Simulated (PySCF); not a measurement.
19F chemical shifts

[PySCF 2.14: geometry: GFN2-xTB; PBE0/pcSseg-1 with gauge-including orbitals; in vacuum; non-relativistic Hamiltonian; averaged over atoms made equivalent by symmetry, fast rotation or ring inversion; one conformer]

Shieldings were converted by a linear fit to measured shifts: 19F (scatter 6.0 ppm rms, 7.0 ppm with the 5 outliers that the fit left out vs CFCl3, solution or neat liquid, with a term for F on sp3 carbon). A few per cent of atoms miss by over 2 rms, more outside the fitted compound classes.

**Question.** Give the 19F shifts of `CCP(CC)C(F)=C(F)F`, `C=C[C@](CC)(C(=O)Cl)C(F)F`.

**Answer.** 
```json
{"compound": "[CH3:1][CH2:2][P:3]([CH2:4][CH3:5])[C:6]([F:7])=[C:8]([F:9])[F:10]", "environment": "F10: vinylic fluorine", "δ (ppm)": "-85.1"}
{"compound": "[CH3:1][CH2:2][P:3]([CH2:4][CH3:5])[C:6]([F:7])=[C:8]([F:9])[F:10]", "environment": "F9: vinylic fluorine", "δ (ppm)": "-110.7"}
{"compound": "[CH3:1][CH2:2][P:3]([CH2:4][CH3:5])[C:6]([F:7])=[C:8]([F:9])[F:10]", "environment": "F7: vinylic fluorine", "δ (ppm)": "-203.5"}
{"compound": "[CH2:1]=[CH:2][C@:3]([CH2:4][CH3:5])([C:6](=[O:7])[Cl:8])[CH:9]([F:10])[F:11]", "environment": "F10: fluorine of a CF2 group", "δ (ppm)": "-131.5"}
{"compound": "[CH2:1]=[CH:2][C@:3]([CH2:4][CH3:5])([C:6](=[O:7])[Cl:8])[CH:9]([F:10])[F:11]", "environment": "F11: fluorine of a CF2 group", "δ (ppm)": "-131.8"}
```

**Question.** Order these by 19F shift, lowest first.
A. CC[Si@H](CF)C[SiH2][SiH3]
B. CCC1CP(C(F)(F)F)C1
C. [H]/N=C\[C@@]12CC[C@@H](C[C@H]1F)C2
D. CC[Si@H](C[SiH3])CCF
E. CC(C)(C)/C=P\C(F)(F)F

**Answer.** A (-275.0 ppm, fluorine on an sp3 carbon), D (-200.5 ppm, fluorine on an sp3 carbon), C (-189.7 ppm, fluorine on an sp3 carbon), B (-62.7 ppm, fluorine of a CF3 group), E (-48.0 ppm, fluorine of a CF3 group).

Time and hardware: 7 timed runs behind this (PBE0/pcSseg-1 NMR shielding; inputs of 20 to 23 atoms) took 37 to 81 s of wall time each (median 49 s), on one thread of various Arm Neoverse and Intel Xeon processors (where recorded). Some hosts were shared, so the times are rough.
